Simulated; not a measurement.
All-electron atom: Db3+ in [Rn] 5f14 6d1.5 7p0.5 (fractional occupations, a model configuration). Method: Dirac Kohn-Sham, OLYP, spin-unpolarised, spherical densities, point nucleus; open shells fill j = l - 1/2 first; computed with a radial shooting solver on a logarithmic mesh with Libxc functionals.

Unscreened Slater integrals over Kohn-Sham orbitals (eV). Large and small components are both included. Empty in this configuration: 7s1/2.

integral           value
F0(7p1/2,7p1/2)   7.9309
F0(7p1/2,6d3/2)   9.2041
G1(7p1/2,6d3/2)   2.8174
F0(7p1/2,5f7/2)   10.148
G4(7p1/2,5f7/2)  0.44416
F0(7p1/2,5f5/2)   10.169
G2(7p1/2,5f5/2)  0.47378
F0(7p1/2,7s1/2)   8.4910
G1(7p1/2,7s1/2)   5.6567
F0(6d3/2,6d3/2)   12.429
F2(6d3/2,6d3/2)   6.6519
F0(6d3/2,5f7/2)   15.385
F2(6d3/2,5f7/2)   4.8691
G3(6d3/2,5f7/2)   1.8360
G5(6d3/2,5f7/2)   1.4190
F0(6d3/2,5f5/2)   15.440
F2(6d3/2,5f5/2)   4.7476
G1(6d3/2,5f5/2)   2.0900
G3(6d3/2,5f5/2)   1.7086
F0(6d3/2,7s1/2)   10.326
G2(6d3/2,7s1/2)   3.6199
F0(5f7/2,5f7/2)   27.218
F2(5f7/2,5f7/2)   13.635
F4(5f7/2,5f7/2)   8.9720
F6(5f7/2,5f7/2)   6.6177
F0(5f7/2,5f5/2)   27.587
F2(5f7/2,5f5/2)   13.821
F4(5f7/2,5f5/2)   9.0990
G2(5f7/2,5f5/2)   13.790
G4(5f7/2,5f5/2)   9.0822
G6(5f7/2,5f5/2)   6.7018
F0(5f7/2,7s1/2)   11.695
G3(5f7/2,7s1/2)  0.64170
F0(5f5/2,5f5/2)   27.972
F2(5f5/2,5f5/2)   14.029
F4(5f5/2,5f5/2)   9.2437
F0(5f5/2,7s1/2)   11.724
G3(5f5/2,7s1/2)  0.61429
F0(7s1/2,7s1/2)   9.2540

Timing: the calculation behind this took 0.34 s of wall time on one thread (processor not recorded).
